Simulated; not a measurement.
A set of 12 reactions (group exchange), with CCSD(T)/CBS values in kJ/mol:

| reaction | ΔE |
| --- | --- |
| `NB([SeH])CO` + `CO/C=C/Cl` → `CO/C=C\[SeH]` + `NB(Cl)CO` | -59.7 |
| `[Cu][I]` + `[Cu][Br]` → `[Cu][Cu]` + `BrI` | 240.8 |
| `BCl` + `C=C(I)[CH2][AlH2]` → `B[CH2][AlH2]` + `C=C(Cl)I` | 113.3 |
| `N=C(N)[SiH3]` + `NC1=NCC1` → `N=C(N)[SiH2]N` + `C1=NCC1` | -64.1 |
| `F/C=[C](/F)[GaH2]` + `CC` → `CC/C(F)=C\F` + `[GaH3]` | 24.6 |
| `[SiH3][GeH3]` + `BOCCO` → `BO[SiH2][GeH3]` + `CCO` | -158.7 |
| `C#C[SiH2]P` + `COCF` → `COC[SiH2]P` + `C#CF` | 151.1 |
| `S=C[SiH2][SeH]` + `C=CN=C` → `C=C/N=C\[SeH]` + `[SiH3]C=S` | 91.4 |
| `C=C[SiH]([SiH3])[SiH3]` + `CF` → `FC[SiH]([SiH3])[SiH3]` + `C=C` | 22.9 |
| `B[AsH]C[SiH3]` + `C[SiH2]F` → `BC[SiH2]F` + `[SiH3]C[AsH2]` | 10.7 |
| `CN[BH][AlH2]` + `C=[CH][SnH3]` → `[AlH2]/[CH]=[CH]/[SnH3]` + `BNC` | -39.4 |
| `[SnH3][I]` + `OC(O)(Br)I` → `[I][SnH2][I]` + `OC(O)Br` | -181.6 |

Computed with an electronic-structure code on PBE0-D4/def2-TZVP structures; ΔE is electronic, products minus reactants. CCSD(T)/CBS adds triple-zeta CCSD(T) − MP2 to the extrapolated MP2 energy (def2 sets, frozen cores). This one scheme is used for every species. Double bonds are as drawn, so ΔE can hold a change between cis and trans. DFT in def2-TZVPP. B3LYP here is the variant with VWN-RPA as its local correlation; programs differ in this. def2 core potentials past Kr. For As, Br, Ga, Ge, I, Se, Sn outer-core shells are correlated without core-valence functions, which leaves a few kJ/mol of doubt a bond. Scalar relativity is left out up to krypton. Each species was taken in one conformer, which may not be the lowest. Close contacts that the SMILES don't draw, and that count in the energies: Al···I 2.94 Å in `C=C(I)[CH2][AlH2]`.

(1) Give the mean, mean absolute and largest difference (level minus CCSD(T)/CBS, kJ/mol) for: PBE-D4, PBE0-D4, ωB97X-V, ωB97M-V, B2PLYP, r2SCAN, PBE0, B3LYP, HF/def2-TZVPP, SCS-MP2/def2-TZVPP, CCSD(T)/def2-TZVPP, HF/def2-QZVPP, HF/CBS(def2), CCSD/CBS(def2). (Estimate.)

The largest T1 diagnostic in the set is 0.027, for `[Cu][Cu]` (customary mark 0.02).

CCSD(T)/CBS is a level of theory with its own doubt, and the functionals carry their triple-zeta basis error, so these figures describe this set and don't rank the functionals.

## Answers

(1) Computed: 
| level | mean | mean absolute | largest |
| --- | --- | --- | --- |
| PBE-D4 | -2.9 | 12.4 | -53.0 |
| PBE0-D4 | -0.5 | 6.0 | 16.5 |
| ωB97X-V | 0.5 | 6.2 | 16.6 |
| ωB97M-V | -1.4 | 4.6 | -7.7 |
| B2PLYP | -2.0 | 4.0 | -12.2 |
| r2SCAN | -1.2 | 5.1 | -14.6 |
| PBE0 | -0.6 | 6.4 | 17.2 |
| B3LYP | -4.4 | 7.7 | -36.6 |
| HF/def2-TZVPP | 3.6 | 15.0 | 75.4 |
| SCS-MP2/def2-TZVPP | 1.4 | 5.1 | 21.2 |
| CCSD(T)/def2-TZVPP | 1.2 | 2.9 | 9.6 |
| HF/def2-QZVPP | 3.1 | 15.3 | 76.1 |
| HF/CBS(def2) | 3.0 | 15.4 | 76.2 |
| CCSD/CBS(def2) | 0.4 | 3.0 | 16.0 |

Wall times of runs on species here (2 to 15 atoms): PBE-D4/def2-TZVPP single point (48 runs), 0.5 to 5.5 s each on 2 to 4 threads, plus one NVIDIA H100 GPU for 2 of the runs; B97M-V/def2-TZVPP single point (33 runs), 1.4 to 16 s each on 2 to 4 threads; wB97M-V/def2-TZVPP single point (48 runs), 1.9 to 23 s each on 2 to 4 threads, plus one NVIDIA H100 GPU for 2 of the runs; CCSD(T)/def2-QZVPP single point (8 runs), 6.5 s to 4.8 min each on 2 to 4 threads, plus one NVIDIA H100 GPU for 3 of the runs; PBE0-D4/def2-TZVP relaxation (48 runs), 2.3 s to 2.7 min each on 2 to 4 threads, plus one NVIDIA H100 GPU for 3 of the runs; PBE0-D4/def2-TZVP vibrational analysis (33 runs), 3.1 s to 4.4 min each on 2 to 4 threads. They ran on various AMD EPYC, Arm Neoverse and Intel Xeon processors (where recorded). Some hosts and some GPUs were shared, and the program was a development build.
